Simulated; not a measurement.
C6H14Sb, doublet, geometry from GFN2-xTB (the spin is typed, not shown lowest) (all electrons, no relativity); HF/STO-3G run with an electronic-structure code.

This input is right and runs as meant.

The input:
Input:
```yaml
crystal:
  periodic: [false, false, false]
  atoms:
    - {symbol: Sb, position_ang: [0.66637525, -0.36675691, -0.11806336]}
    - {symbol: C, position_ang: [-0.58886340, -0.15738682, 1.71089265]}
    - {symbol: C, position_ang: [0.09925045, -0.80490697, 2.89651722]}
    - {symbol: C, position_ang: [-1.96556027, -0.74969027, 1.47935336]}
    - {symbol: H, position_ang: [-0.68135759, 0.91734440, 1.88866044]}
    - {symbol: H, position_ang: [-0.49288867, -0.67029389, 3.80223284]}
    - {symbol: H, position_ang: [0.22372232, -1.87390286, 2.73135241]}
    - {symbol: H, position_ang: [1.08204344, -0.36765828, 3.06415970]}
    - {symbol: H, position_ang: [-2.45607861, -0.28190314, 0.62762312]}
    - {symbol: H, position_ang: [-2.59736831, -0.60085677, 2.35605505]}
    - {symbol: H, position_ang: [-1.89516556, -1.82042057, 1.29299566]}
    - {symbol: C, position_ang: [-0.52085685, 1.15856620, -1.23395363]}
    - {symbol: C, position_ang: [-1.30060245, 0.50385211, -2.35845647]}
    - {symbol: C, position_ang: [0.39068187, 2.25052732, -1.76073781]}
    - {symbol: H, position_ang: [-1.21723126, 1.58910500, -0.51080292]}
    - {symbol: H, position_ang: [-1.91765228, 1.24029145, -2.87498113]}
    - {symbol: H, position_ang: [-0.62297226, 0.06143482, -3.08707079]}
    - {symbol: H, position_ang: [-1.95403993, -0.27997699, -1.97857144]}
    - {symbol: H, position_ang: [0.93930074, 2.72565980, -0.94910409]}
    - {symbol: H, position_ang: [-0.18988352, 3.01789007, -2.27423266]}
    - {symbol: H, position_ang: [1.11013757, 1.84211951, -2.46877670]}
basis:
  gaussian:
    orbitals: STO-3G
hamiltonian:
  xc: hf
magnetization: {spin_polarized: true, initial_magnetization: 1}
```

It converges to -6483.97108 Eh.

Edit:
```diff
   atoms:
-    - {symbol: Sb, position_ang: [0.66637525, -0.36675691, -0.11806336]}
+    - {symbol: Sb, position: [0.66637525, -0.36675691, -0.11806336]}
```

Problem. Predict the outcome of the edited job.

Solution. position was typed without its unit. The program stops before any SCF cycle: `Error: invalid value for 'crystal.atoms': an atom of a molecule in open space has symbol and position_ang alone`.

Edit:
```diff
 magnetization: {spin_polarized: true, initial_magnetization: 1}
+kpoints:
+  mp_grid: {grid: [1, 1, 1]}
```

Problem. Predict the outcome of the edited job.

Solution. A plane-wave key was typed in a Gaussian-basis run. The program stops before any SCF cycle: `Error: invalid value for 'basis.gaussian': such a run doesn't read kpoints; remove what it names`.

Edit:
```diff
   xc: hf
-magnetization: {spin_polarized: true, initial_magnetization: 1}
+magnetization: {spin_polarized: true, initial_magnetization: 3}
```

Problem. Predict the outcome of the edited job.

Solution. 3 unpaired electrons were typed, another state of the same parity. The run ends without an error, but with the wrong result: -6483.75606 Eh against -6483.97108 Eh for the correct input (134.9 kcal/mol). Signs: <S^2> 3.78 in place of 0.77.

Edit:
```diff
   xc: hf
-magnetization: {spin_polarized: true, initial_magnetization: 1}
```

Problem. Predict the outcome of the edited job.

Solution. The magnetization block was left out for an open shell. The run ends without an error, but with the result of another method (restricted open-shell): -6483.96917 Eh against -6483.97108 Eh for the correct input (1.20 kcal/mol). Signs: <S^2> 0.75 in place of 0.77.
